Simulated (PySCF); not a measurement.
C4H4FNSe.
Numbering: `[N:1]#[C:2][C@:3]1([F:4])[CH2:5][CH2:6][Se:7]1` (hydrogens: H8, H9 on C5; H10, H11 on C6)

Geometry (PBE0-D3(BJ)/def2-SVP, Å), atoms numbered from 1 in this order:
```xyz
11
C4H4FNSe angstrom
N      2.3321    1.8526    0.0886
C      1.7204    0.8724    0.0182
C      0.9214   -0.3471   -0.0819
F      1.6483   -1.3054   -0.7062
C     -0.4804   -0.1441   -0.6717
C     -1.2949   -0.0550    0.6207
Se     0.1589   -0.8662    1.6813
H     -0.5706    0.7098   -1.3603
H     -0.7140   -1.0674   -1.2209
H     -1.4831    0.9730    0.9569
H     -2.2295   -0.6295    0.6362
```

Computed with PySCF at PBE0/def2-SVPD, non-relativistic, on one gas-phase PBE0-D3(BJ)/def2-SVP geometry that isn't relaxed in the solvent. The solvent is an IEF-PCM continuum (van der Waals radii × 1.2), and excitations are vertical TDDFT with non-equilibrium linear response and a frozen core. Only the electrostatic response of the medium enters. Spin–orbit coupling is left out although an atom past zinc is present.

```csv
run,E − E(gas) (kcal/mol),HOMO (eV),HOMO–LUMO gap (eV),dipole (D),lowest singlet (eV),static polarisability (au)
gas,0.00,-7.17,5.45,4.16,3.82,76.5
P,-5.49,-7.01,5.48,5.27,3.85,100.4
Q,-6.54,-6.99,5.49,5.49,3.87,106.4
```

Question: The runs were made in methanol and tetrahydrofuran. Which run belongs to which solvent?

Answer: P = tetrahydrofuran, Q = methanol. The dielectric constants are 7.426 (tetrahydrofuran), 32.61 (methanol), and the energy falls further as ε rises. The optical constants n² used for the excitations are 1.97, 1.77 in the same order. In this model the ground state sees the solvent through ε alone.

Question: How constant is the ratio of the lowering to (ε − 1)/(2ε + 1)?

Answer: 
| solvent | (ε − 1)/(2ε + 1) | E − E(gas) (kcal/mol) | ratio (kcal/mol) | polarisation term (kcal/mol) |
| --- | --- | --- | --- | --- |
| tetrahydrofuran | 0.405 | -5.49 | -13.5 | -6.48 |
| methanol | 0.477 | -6.54 | -13.7 | -7.97 |

The ratio changes by +1.3 % in size from tetrahydrofuran to methanol. The polarisation term is half the interaction of the solute with the induced surface charges.

Time and hardware: 3 timed runs behind this (TDDFT PBE0/def2-SVPD; inputs of 11 atoms) took 35 to 47 s of wall time each, on one thread (processor not recorded).
